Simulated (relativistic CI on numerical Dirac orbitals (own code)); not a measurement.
## Fr¹³⁺: q coefficients and field-shift factors

Method of calculation: Dirac-Coulomb-Breit CI, separate exchange-only KLI orbitals for each configuration, derivatives by finite differences, unscaled Slater integrals, QED left out (own radial code, finite nucleus).

CI space (outside the closed core [Kr] 4d10 4f14): 5s²5p⁶5d⁶, 5s²5p⁶5d⁵5f, 5s²5p⁶5d⁵6s, 5s²5p⁴5d⁸, 5s²5p⁶5d⁴6s², 5s5p⁶5d⁷, 5p⁶5d⁸, 5s5p⁶5d⁵6s². Levels of other configurations are missing.

With x = (α/α₀)² − 1 an excitation energy changes as ω = ω₀ + qx; K = 2q/ω₀ is the relative enhancement. Terms are leading LS components, so labels can repeat. The field-shift factor is F = δν/δ⟨r²⟩ for the transition from the lowest level.

Lowest level 5s²5p⁶5d⁶ ⁵D4.

```
        Level  ω₀ (cm⁻¹)  q (cm⁻¹)        K  F (GHz/fm²)
5s²5p⁶5d⁶ ³P2     9918.7    -300.7  -0.0606       -0.448
5s²5p⁶5d⁶ ³P0    28046.0     11400    0.813         2.11
5s²5p⁶5d⁶ ⁵D3    34975.0     44340     2.54         4.36
5s²5p⁶5d⁶ ⁵D1    40829.1     44670     2.19         4.49
5s²5p⁶5d⁶ ⁵D4    43486.6     35740     1.64         4.02
5s²5p⁶5d⁶ ³G5    56458.9     39110     1.39         4.35
5s²5p⁶5d⁶ ³H6    58076.8     39760     1.37         4.12
5s²5p⁶5d⁶ ³F2    62473.0     41110     1.32         3.58
5s²5p⁶5d⁶ ³F3    64488.5     42180     1.31         5.19
5s²5p⁶5d⁶ ⁵D2    76301.1     65720     1.72         7.06
5s²5p⁶5d⁶ ³D1    81273.5     46500     1.14         6.32
5s²5p⁶5d⁶ ³P0    81440.8     36690    0.901         4.34
5s²5p⁶5d⁶ ³G4    82791.6     48340     1.17          5.8
5s²5p⁶5d⁶ ³P2    85940.2     67240     1.56         6.94
5s²5p⁶5d⁶ ¹S0    88470.4     77320     1.75         9.87
5s²5p⁶5d⁶ ³F3    89431.3     41560    0.929         5.65
5s²5p⁶5d⁶ ³F4    95436.1     83070     1.74         8.21
5s²5p⁶5d⁶ ³D3   101235.2     78620     1.55         8.51
5s²5p⁶5d⁶ ³H5   102442.6     85170     1.66         8.83
5s²5p⁶5d⁶ ³G3   108964.0     86140     1.58         9.76
5s²5p⁶5d⁶ ¹I6   110759.3     83910     1.52         8.83
5s²5p⁶5d⁶ ³P1   116205.8     79230     1.36         8.73
5s²5p⁶5d⁶ ¹D2   120059.1     83350     1.39         7.77
```

At this charge energies of transitions that change n are usually good to better than 1 %, and those within a shell (Δn = 0) to a few per cent. Terms inside the open d or f shell come out 10 to 20 % too wide with unscaled integrals. Levels and lines within the n = 5 or 6 shells can be off by up to 10 % or somewhat more, and those that change n by about 2 %, since core polarisation is missing.
